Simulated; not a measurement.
Reactions of CH3BrOZn (`[OH][Zn][CH2]Br`).

Computed with an electronic-structure code on PBE0-D4/def2-TZVP structures; ΔE is electronic, products minus reactants. CCSD(T)/CBS is the MP2 limit (def2-TZVPP, def2-QZVPP) plus CCSD(T) − MP2 in def2-TZVPP, frozen cores. This one scheme is used for every species, atoms too. For atomizations the MP2-based limit and the directly extrapolated one differ by several kJ/mol either way, and by 10 to 25 for some Ge, Se and Sn compounds, so smaller differences from it don't rank the levels. Open shells (•) are unrestricted, without spin–orbit coupling. Spin–orbit coupling would lower the free atoms: a little for C, O; clearly for Br. Elements past krypton have def2 core potentials. Bonds to Br, I, Zn are less sure, by a few kJ/mol each and by 10 to 20 or more in all where they break to atoms, as the def2 sets lack core-valence functions. Scalar relativity is left out up to krypton. Each species was taken in one conformer, which may not be the lowest.

```
                                                                 reaction  CCSD(T)/CBS(def2) (kJ/mol)
                     `[OH][Zn][CH2]Br` → Br• + C• + 3 H• + O• + Zn (atom)                        2111
`[OH][Zn][CH2]Br` + `[SiH3]N[SiH3]` → `[OH][Zn][N]([SiH3])[SiH3]` + `CBr`                         -53
  `[OH][Zn][CH2]Br` + `C=C(C)[SiH2]F` → `C=[C](C)[Zn][OH]` + `F[SiH2]CBr`                           7
                      `[OH][Zn][CH2]Br` + SiH₄ → `[OH][Zn][SiH3]` + `CBr`                           ?
                `[OH][Zn][CH2]Br` + `FB(F)I` → `[OH][Zn][B](F)F` + `BrCI`                          95
```

(1) Fill in the missing values. (An estimate is asked.)

Largest T1 diagnostic: 0.017, for Zn (atom).

Results:

(1) Computed: `[OH][Zn][CH2]Br` + SiH₄ → `[OH][Zn][SiH3]` + `CBr`: -46.6 kJ/mol.

Wall-clock times of runs on species here (4 to 12 atoms): PBE0-D4/def2-TZVPP single point (12 runs), 0.45 to 7.5 s each; PBE0-D4/def2-TZVP vibrational analysis (11 runs), 9 s to 2.8 min each. They ran on 2 to 4 threads of various AMD EPYC and Arm Neoverse processors (where recorded). Some hosts were shared with other jobs. The program was a development build.
